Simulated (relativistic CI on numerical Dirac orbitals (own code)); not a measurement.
What each ingredient does to the levels of Es LXXVI

Base calculation: Dirac-Coulomb-Breit CI, separate exchange-only KLI orbitals for each configuration, model QED, unscaled Slater integrals.

CI space (outside the closed core [Ne]): 3s2.3p6.3d6, 3s2.3p5.3d7, 3s2.3p4.3d8, 3s.3p6.3d7, 3p6.3d8, 3s.3p5.3d8, 3s2.3p6.3d5.4s, 3s2.3p6.3d5.4p, 3s2.3p4.3d7.4s, 3s2.3p6.3d5.4d, 3s2.3p5.3d6.4s, 3s2.3p4.3d7.4p, 3s2.3p6.3d5.4f, 3s2.3p4.3d7.4d, 3s2.3p5.3d6.4p, 3s2.3p6.3d4.4s2, 3s.3p5.3d7.4s, 3s2.3p5.3d6.4d, 3s.3p6.3d6.4s, 3s2.3p6.3d5.5s, 3s2.3p5.3d5.4s2, 3p6.3d7.4s, 3p6.3d7.4d, 3s.3p6.3d5.4s2. Levels of other configurations are missing.

Variants: (1) QED terms removed; (2) Breit term removed. Shifts of the energy above 3s2.3p6.3d6 3F_4, in eV, for the lowest level and the first level of each name with at least 55 % of one term (blank where a level changes its place among those of its configuration and J or its character, or is not in the variant):

| Level | Base | Δ(1) | Δ(2) |
| --- | --- | --- | --- |
| 3s2.3p6.3d6 3F_4 | 0.00 | 0.00 | 0.00 |
| 3s2.3p6.3d6 3P_0 | 43.68 | 0.00 | -4.43 |
| 3s2.3p6.3d6 3H_6 | 277.47 | -0.62 | +10.10 |
| 3s2.3p6.3d6 3G_5 | 278.54 | -0.61 | +7.78 |
| 3s2.3p6.3d6 3F_3 | 317.15 | -0.61 | +3.62 |
| 3s2.3p6.3d6 3P_1 | 317.22 | -0.61 | +1.22 |
| 3s2.3p6.3d6 5D_2 | 543.85 | -1.23 | +7.08 |
| 3s2.3p6.3d6 5D_0 | 547.52 | -1.22 | +5.95 |
| 3s2.3p6.3d6 3H_5 | 555.75 | -1.23 | +12.61 |
| 3s2.3p6.3d6 1I_6 | 558.83 | -1.23 | +15.48 |
| 3s2.3p6.3d6 1S_0 | 653.15 | -1.21 | +4.71 |
| 3s2.3p5.3d7 5G°_6 | 747.50 | +2.64 | +10.57 |
| 3s2.3p5.3d7 3P°_0 | 764.96 | +2.65 | +5.73 |
| 3s2.3p5.3d7 3F°_4 | 788.28 | +2.65 | +6.46 |
| 3s2.3p5.3d7 5G°_5 | 1025.55 | +2.03 | +13.62 |
| 3s2.3p5.3d7 3I°_7 | 1050.82 | +2.04 | +19.07 |

At this charge energies of transitions that change n are usually good to better than 1 %, and those within a shell (Δn = 0) to a few per cent.

Ionisation energy from the two ground configurations alone: base 9722.26 eV; Breit term removed 9728.51 eV. The NIST ASD value (theoretical) is 9720 eV.

LS names give the leading component of a level, which can be under half, so a name can repeat, a term be missing and a line seem to break the LS rules.

Run times: 3 timed runs behind this took 14 to 17 s of wall time each, on one thread (processor not recorded).
